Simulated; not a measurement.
Cost and difference from CCSD(T) for [GaHF]+ (multiplicity 1, 85 basis functions): one start relaxed (with any descent from a saddle) and its vibrations computed at each level with the program in def2-TZVP; correlated levels with the program's default frozen cores. Costs are ratios of processor time on one shared machine, given to one figure, and levels within a factor of 2 count as equal; they include the program's searches for a lower electronic state, finite-difference vibrations and, for the cheapest levels, a share of start-up time. The cheapest run took about 20 core-seconds; the ratios of the correlated levels grow steeply with the size of the molecule.

End geometry at CCSD(T) (restricted):

```xyz
3

Ga     0.0520     0.0000    -0.0038
H      1.5625     0.0000    -0.1133
F     -1.6147     0.0000     0.1170
```
Charge +1, spin multiplicity 1.

| level | relative cost | geometry steps | largest bond-length difference (Å) | mean absolute wavenumber difference, modes matched by rank (cm⁻¹) |
|---|---|---|---|---|
| HF | 1 | 7 | 0.014 | 42 |
| r2SCAN | 1 | 7 | 0.009 | 8 |
| MP2 | 2 | 8 | 0.010 | 23 |
| CCSD(T) | 20 | 9 | zero by definition | zero by definition |

CCSD(T) costs about 20 times the cheapest level here. Below it, the mean wavenumber difference runs from 8 cm⁻¹ (r2SCAN) to 42 cm⁻¹ (HF).

CCSD(T) is a level with limits of its own, so these are differences from it and not errors. Atoms up to krypton are treated without relativity.
